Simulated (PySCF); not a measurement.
NICS in isomers of C6H6FN.

Definitions: NICS(0) = −σiso at the ring centroid; NICS(1) = −σiso and NICS(1)zz = −σzz at ±1 Å along the ring normal z. Level: GIAO PBE0/pcSseg-1 (PySCF, non-relativistic, gas phase) on the GFN2-xTB geometries, one conformer each. Atom numbers follow the mapped SMILES.

Question: Order these rings by mean NICS(1)zz, lowest (most negative) first (ppm).
A. ring C3–C4–C5–C7–N8 in `[CH2:1]=[CH:2][c:3]1[cH:4][c:5]([F:6])[cH:7][nH:8]1`
B. ring C2–C3–C4–C5–C6–C8 in `[NH2:1][c:2]1[cH:3][cH:4][cH:5][c:6]([F:7])[cH:8]1`
C. ring C3–C4–C5–C7 in `[H]/[N:8]=[C:7]1\[C@H:3]([C:2]#[CH:1])[CH2:4][C@@H:5]1[F:6]`

Answer: A (-25.9), B (-23.8), C (0.4).

```tsv
SMILES	ring	NICS(0)	NICS(1)	NICS(1)zz	HOMA	rms pucker (Å)	ring atoms with four or more neighbours
C=Cc1cc(F)c[nH]1	5-membered ring with N; formal bonds all aromatic	-15.1	-10.2	-25.9	0.95	0.00	0
Nc1cccc(F)c1	6-membered carbocycle; formal bonds all aromatic	-9.8	-10.1	-23.8	0.99	0.00	0
[H]/N=C1\[C@H](C#C)C[C@@H]1F	4-membered carbocycle; formal bonds all single	2.0	-2.1	0.4	–	0.08	3
```

NICS(0) gives the same order. The isotropic NICS(1) gives the same order. HOMA uses Krygowski's 1993 parameters; it is left out where a ring has a four-coordinate atom, a triple bond, no multiple bond or a kind of bond without parameters. NICS(1) and NICS(1)zz are means over the two faces.

Run times: 3 timed runs behind this (PBE0/pcSseg-1 NMR shielding; inputs of 14 atoms) took 16 to 21 s of wall time each, on one thread of various AMD EPYC, Arm Neoverse and Intel Xeon processors. The hosts were shared, so the times are rough.
